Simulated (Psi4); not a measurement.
C$_{4}$H$_{16}$Al$_{2}$N$_{2}$, singlet, at a GFN2-xTB geometry (such geometries of metal compounds can be far from the true shape); M06-2X/cc-pVDZ in Psi4 1.11.

The Psi4 input:
```
memory 2 GB

molecule mol {
0 1
Al    1.419994   -0.022613   -0.000459
Al   -1.419994    0.022614    0.001247
N     0.021838    1.370920    0.008562
H     0.031255    1.992690   -0.797275
H     0.031991    1.977680    0.825875
C     2.299819   -0.034306    1.783849
H     2.934029   -0.915617    1.921278
H     1.603138   -0.022114    2.628962
H     2.961775    0.826718    1.919014
C     2.272138   -0.038518   -1.797930
H     2.903808   -0.920217   -1.944207
H     2.931556    0.822237   -1.946470
H     1.560884   -0.028274   -2.630797
N    -0.021825   -1.370893    0.012124
H    -0.032243   -1.994739   -0.792095
H    -0.030962   -1.975544    0.831010
C    -2.297601    0.038909    1.786610
H    -2.959387   -0.821763    1.924817
H    -2.931641    0.920573    1.922554
H    -1.599871    0.028895    2.630885
C    -2.274369    0.033886   -1.795199
H    -2.933971   -0.827248   -1.940701
H    -1.564151    0.021493   -2.628920
H    -2.906223    0.915206   -1.942964
}

set {
  basis cc-pvdz
  reference rks
  scf_type mem_df
}

energy('m06-2x')
print_variables()
```

It wrote (shortened):

```
   => Loading Basis Set <=

    Name: CC-PVDZ
    Role: ORBITAL
    Keyword: BASIS

         ---------------------------------------------------------
                                   SCF
               by Justin Turney, Rob Parrish, Andy Simmonett
                          and Daniel G. A. Smith
                              RKS Reference
         ---------------------------------------------------------

  ==> Geometry <==

    Molecular point group: c1
    Full point group: C1

    Geometry (in Angstrom), charge = 0, multiplicity = 1:

       Center              X                  Y                   Z               Mass
    ------------   -----------------  -----------------  -----------------  -----------------
         AL           1.419993911439    -0.022613225038    -0.000593886047    26.981538530000
         AL          -1.419994088561     0.022613774962     0.001112113953    26.981538530000
         N            0.021837911439     1.370919774962     0.008427113953    14.003074004430
         H            0.031254911439     1.992689774962    -0.797409886047     1.007825032230
         H            0.031990911439     1.977679774962     0.825740113953     1.007825032230
         C            2.299818911439    -0.034306225038     1.783714113953    12.000000000000
         H            2.934028911439    -0.915617225038     1.921143113953     1.007825032230
         H            1.603137911439    -0.022114225038     2.628827113953     1.007825032230
         H            2.961774911439     0.826717774962     1.918879113953     1.007825032230
         C            2.272137911439    -0.038518225038    -1.798064886047    12.000000000000
         H            2.903807911439    -0.920217225038    -1.944341886047     1.007825032230
         H            2.931555911439     0.822236774962    -1.946604886047     1.007825032230
         H            1.560883911439    -0.028274225038    -2.630931886047     1.007825032230
         N           -0.021825088561    -1.370893225038     0.011989113953    14.003074004430
         H           -0.032243088561    -1.994739225038    -0.792229886047     1.007825032230
         H           -0.030962088561    -1.975544225038     0.830875113953     1.007825032230
         C           -2.297601088561     0.038908774962     1.786475113953    12.000000000000
         H           -2.959387088561    -0.821763225038     1.924682113953     1.007825032230
         H           -2.931641088561     0.920572774962     1.922419113953     1.007825032230
         H           -1.599871088561     0.028894774962     2.630750113953     1.007825032230
         C           -2.274369088561     0.033885774962    -1.795333886047    12.000000000000
         H           -2.933971088561    -0.827248225038    -1.940835886047     1.007825032230
         H           -1.564151088561     0.021492774962    -2.629054886047     1.007825032230
         H           -2.906223088561     0.915205774962    -1.943098886047     1.007825032230

  Running in c1 symmetry.

  Rotational constants: A =      0.05828  B =      0.03281  C =      0.02578 [cm^-1]
  Rotational constants: A =   1747.06622  B =    983.48593  C =    772.96571 [MHz]
  Nuclear repulsion =  546.266102933976299

  Charge       = 0
  Multiplicity = 1
  Electrons    = 80
  Nalpha       = 40
  Nbeta        = 40

  ==> Algorithm <==

  SCF Algorithm Type is MEM_DF.
  DIIS enabled.
  MOM disabled.
  Fractional occupation disabled.
  Guess Type is SAD.
  Energy threshold   = 1.00e-06
  Density threshold  = 1.00e-06
  Integral threshold = 1.00e-12

  ==> Primary Basis <==

  Basis Set: CC-PVDZ
    Blend: CC-PVDZ
    Number of shells: 100
    Number of basis functions: 200
    Number of Cartesian functions: 208
    Spherical Harmonics?: true
    Max angular momentum: 2

  ==> DFT Potential <==

   => LibXC <=

    Version 7.1.2
    S. Lehtola, C. Steigemann, M. J. T. Oliveira, and M. A. L. Marques,  SoftwareX 7, 1–5 (2018) (10.1016/j.softx.2017.11.002)

   => Composite Functional: M06-2X <=

    Hybrid M06-2X Meta-GGA XC Functional  (10.1007/s00214-007-0310-x)
    Y. Zhao and D. G. Truhlar,  Theor. Chem. Acc., 120, 215, 2008

    Deriv               =              1
    GGA                 =           TRUE
    Meta                =           TRUE

    Exchange Hybrid     =           TRUE
    MP2 Hybrid          =          FALSE

   => Exchange Functionals <=

    1.0000   XC_HYB_MGGA_X_M06_2X

   => Exact (HF) Exchange <=

    0.5400               HF

   => Correlation Functionals <=

    1.0000   XC_MGGA_C_M06_2X

   => LibXC Density Thresholds  <==

    XC_MGGA_C_M06_2X:  1.00E-12
    XC_HYB_MGGA_X_M06_2X:  1.00E-15

   => Molecular Quadrature <=

    Radial Scheme          =       TREUTLER
    Pruning Scheme         =           NONE
    Nuclear Scheme         =       TREUTLER

    Blocking Scheme        =         OCTREE
    BS radius alpha        =              1
    Pruning alpha          =              1
    Radial Points          =             75
    Spherical Points       =            302
    Total Points           =         506398
    Total Blocks           =           3717
    Max Points             =            256
    Max Functions          =            191
    Weights Tolerance      =       1.00E-15

   => Loading Basis Set <=

    Name: (CC-PVDZ AUX)
    Role: JKFIT
    Keyword: DF_BASIS_SCF

  ==> Integral Setup <==

  SCF_SUBTYPE=INCORE selected. In-core MEM_DF algorithm will be used.
  Using in-core AOs.

  ==> MemDFJK: Density-Fitted J/K Matrices <==

    J tasked:                   Yes
    K tasked:                   Yes
    wK tasked:                   No
    Algorithm:                 Core
    Schwarz Cutoff:           1E-12
    Mask sparsity (%):       6.4300
    Fitting Condition:        1E-10

   => Auxiliary Basis Set <=

  Basis Set: (CC-PVDZ AUX)
    Blend: CC-PVDZ-JKFIT
    Number of shells: 360
    Number of basis functions: 1012
    Number of Cartesian functions: 1146
    Spherical Harmonics?: true
    Max angular momentum: 3

  Minimum eigenvalue in the overlap matrix is 4.7447716797E-03.
  Reciprocal condition number of the overlap matrix is 7.9144731318E-04.
    Using symmetric orthogonalization.

  ==> Pre-Iterations <==

  SCF Guess: Superposition of Atomic Densities via on-the-fly atomic UHF (no occupation information).

   -------------------------
    Irrep   Nso     Nmo
   -------------------------
     A        200     200
   -------------------------
    Total     200     200
   -------------------------

  ==> Iterations <==

                           Total Energy        Delta E     RMS |[F,P]|

   @DF-RKS iter SAD:  -754.98812387042085   -7.54988e+02   0.00000e+00
   @DF-RKS iter   1:  -755.55572724522142   -5.67603e-01   6.62088e-03 DIIS/ADIIS
   @DF-RKS iter   2:  -755.67682967873611   -1.21102e-01   6.08093e-03 DIIS/ADIIS
   @DF-RKS iter   3:  -756.43088021397796   -7.54051e-01   4.67250e-04 DIIS/ADIIS
   @DF-RKS iter   4:  -756.43383578960925   -2.95558e-03   2.40605e-04 DIIS/ADIIS
   @DF-RKS iter   5:  -756.43495664920999   -1.12086e-03   1.53905e-05 DIIS
   @DF-RKS iter   6:  -756.43496238126920   -5.73206e-06   3.76163e-06 DIIS
   @DF-RKS iter   7:  -756.43496273162214   -3.50353e-07   6.63495e-07 DIIS
  Energy and wave function converged.

  ==> Post-Iterations <==

   Electrons on quadrature grid:
      Ntotal   =   79.9999846047 ; deviation = -1.540e-05

    Orbital Energies [Eh]
    ---------------------

    Doubly Occupied:

[...]
      40A     -0.309516

    Virtual:

[...]
     200A      3.070220

    Final Occupation by Irrep:
              A
    DOCC [    40 ]
    NA   [    40 ]
    NB   [    40 ]

  @DF-RKS Final Energy:  -756.43496273162214

   => Energetics <=

    Nuclear Repulsion Energy =            546.2661029339762990
    One-Electron Energy =               -2127.4975919523139964
    Two-Electron Energy =                 862.5548626145131266
    DFT Exchange-Correlation Energy =     -37.7583363277975437
    Empirical Dispersion Energy =           0.0000000000000000
    VV10 Nonlocal Energy =                  0.0000000000000000
    Total Energy =                       -756.4349627316221358

Computation Completed

Properties will be evaluated at   0.000000,   0.000000,   0.000000 [a0]

Properties computed using the SCF density matrix

 Multipole Moments:

 ------------------------------------------------------------------------------------
     Multipole            Electronic (a.u.)      Nuclear  (a.u.)        Total (a.u.)
 ------------------------------------------------------------------------------------

 L = 1.  Multiply by 2.5417464519 to convert [e a0] to [Debye]
 Dipole X            :          0.0000173           -0.0000134            0.0000039
 Dipole Y            :          0.0000401           -0.0000265            0.0000136
 Dipole Z            :          0.0314081           -0.0204069            0.0110011
 Magnitude           :                                                    0.0110012

 ------------------------------------------------------------------------------------

  Variable Map:
  ----------------------------------------------------------------------------
[...]
  Array Variable Map:
  ----------------------------------------------------------------------------
[...]
[...]
```
